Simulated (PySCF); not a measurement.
## How the electrostatic solvation energy scales with the dielectric constant

System: H2SeZn, singlet, at a GFN2-xTB geometry (such geometries of metal compounds can be far from the true shape). Level: HF/def2-SVP run with PySCF. Sums are taken with unrounded values, so a last digit can differ.

IEF-PCM at a fixed geometry gives E(solvent) - E(gas) = -20.54 kcal/mol in water (ε = 78.3553). Other solvents: methanol (ε = 32.613), tetrahydrofuran (ε = 7.4257), n-hexane (ε = 1.8819).

### Question
Estimate the other solvents by scaling with f(ε) = (ε - 1)/(2ε + 1) (Onsager, for a dipole).

### Answer
f = 0.4905 for water; each estimate is -20.54 × f(ε)/0.4905.
| solvent | f(ε) | estimate (kcal/mol) | IEF-PCM run (kcal/mol) |
|---|---|---|---|
| methanol | 0.4774 | -19.99 | -19.86 |
| tetrahydrofuran | 0.4054 | -16.97 | -16.33 |
| n-hexane | 0.1851 | -7.75 | -6.82 |
The scaling leaves out higher multipoles, the cavity's shape and the solute's polarisation. Cavity and dispersion terms are in neither column.
